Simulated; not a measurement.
Values are calculated unless marked as measured or tabulated.
Species: the lead ion Pb4+. Configuration: [Kr] 4d10 4f14 5s1.5 5p6 5d10 6s0.5 (fractional occupations, a model configuration).

Level of theory: scalar-relativistic Kohn-Sham, LDA (Slater exchange, Perdew-Wang correlation), spin-polarised, spherical densities, finite nucleus; open shells are filled with parallel spins first (spin-orbit coupling, left out, can overturn this in heavy ions); Fermi nuclear charge, rms radius 5.5012 fm (a radial shooting solver on a logarithmic mesh with Libxc functionals).

Energy parts (hartree):
part                       energy
total                 -20858.7784
kinetic                23551.8956
electron-nucleus      -51941.3053
Hartree                 7904.3068
exchange-correlation    -373.6755

Orbitals (lengths in bohr, moments of r in powers of bohr; <r^-3> diverges for s and p1/2; r(max) is where P^2 peaks; r(90%) holds 90 % of the orbital's charge):
orbital  occ.  eigenvalue (hartree)  r(90%)  <r^-3>       <r^4>    r(max)
1s up       1             -3235.871  0.0294       -   3.545e-07  0.009855
1s down     1             -3235.865  0.0294       -   3.545e-07  0.009855
2s up       1             -580.2876   0.105       -  0.00005114   0.05721
2s down     1             -580.2842   0.105       -  0.00005114   0.05721
2p up       3             -498.4341   0.100   29530  0.00004238   0.04762
2p down     3             -498.4309   0.100   29530  0.00004238   0.04762
3s up       1             -140.5913   0.256       -    0.001836    0.1613
3s down     1             -140.5879   0.256       -    0.001836    0.1613
3p up       3             -117.1080   0.264    6849    0.002046    0.1614
3p down     3             -117.1046   0.264    6849    0.002046    0.1614
3d up       5             -93.04842   0.248   832.4    0.001570    0.1314
3d down     5             -93.04511   0.248   832.4    0.001570    0.1314
4s up       1             -33.12258   0.551       -     0.04011    0.3625
4s down     1             -33.11695   0.551       -     0.04009    0.3625
4p up       3             -25.41949   0.594    1687     0.05387    0.3825
4p down     3             -25.41315   0.594    1687     0.05383    0.3825
4d up       5             -16.48139   0.642   181.3     0.07233    0.3884
4d down     5             -16.47393   0.641   181.3     0.07224    0.3884
4f up       7              -6.60450   0.719   36.79      0.1177    0.3492
4f down     7              -6.59574   0.719   36.82      0.1173    0.3491
5s up       1              -6.97351    1.21       -      0.9361    0.7867
5s down   0.5              -6.95263    1.21       -      0.9372    0.7868
5p up       3              -4.81049    1.39   322.3       1.645    0.8779
5p down     3              -4.79111    1.39   321.8       1.647    0.8782
5d up       5              -2.37615    1.85   23.30       5.055     1.058
5d down     5              -2.35853    1.85   23.26       5.045     1.058
6s up     0.5              -1.83273    2.82       -       27.47     1.824
6s down     0              -1.81229    2.82       -       27.59     1.822

The highest occupied level is 6s up at -49.871 eV. Summed over all electrons, <r^2> = 35.16 bohr^2, which gives a Langevin (diamagnetic) susceptibility term of -27.8 x 10^-6 cm^3/mol. Spin moment in Bohr magnetons: 1. The electron density at the nucleus is 2.942e+06 e/bohr^3 (large components only). The spin density at the nucleus is 1324 e/bohr^3 (1s 4, 2s 1, 3s 0, 4s -1, 5s 1130, 6s 190).

Cost: the calculation behind this needed 0.29 s of wall time on one thread (processor not recorded).
